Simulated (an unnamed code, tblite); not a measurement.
Cost and result up the ladder for cyclo-(Cl2SiNMe)2 (C₂H₆Cl₄N₂Si₂) (16 atoms). Charge 0, multiplicity 1. Geometry: PBE-D4/def2-SVP.

```xyz
16

Si    0.371    0.472    1.095
Cl   -0.823    1.432    2.484
Cl    2.279    0.458    1.890
N    -0.214   -1.072    0.533
C    -0.505   -2.335    1.180
Si   -0.386   -0.468   -1.093
Cl    0.752   -1.436   -2.521
Cl   -2.315   -0.423   -1.838
N     0.251    1.059   -0.543
C     0.516    2.333   -1.179
H     0.243   -2.554    1.970
H    -0.458   -3.167    0.449
H    -1.513   -2.350    1.651
H     1.402    2.823   -0.724
H    -0.342    3.036   -1.099
H     0.742    2.192   -2.256
```

The unnamed code on 2 threads of AMD EPYC 7R13 on a shared host and a share (18 GiB) of an NVIDIA H100 80GB HBM3; xTB runs through tblite. Times are rough, summed over both states, and most runs start from the orbitals of an earlier one. PBE0-D4/def2-TZVP serves as the yardstick here, not as an exact answer. The other state is a doublet.

The xTB rows come from tblite. HSE06 is defined as in plane-wave codes, on full-range PBE exchange.

Raw xTB energies of ions are shifted by several eV.

```csv
level,functions,wall time,vertical IE (eV),difference from PBE0-D4/def2-TZVP (eV)
GFN1-xTB,82,-,12.75,3.90
GFN2-xTB,76,-,13.31,4.46
PBE-D4/def2-TZVP,382,6.2 s,8.47,-0.38
PBE0-D4/def2-TZVP (with forces),382,10 s,8.85,0.00
HSE06-D4/def2-TZVP (with forces),382,14 s,8.83,-0.02
```
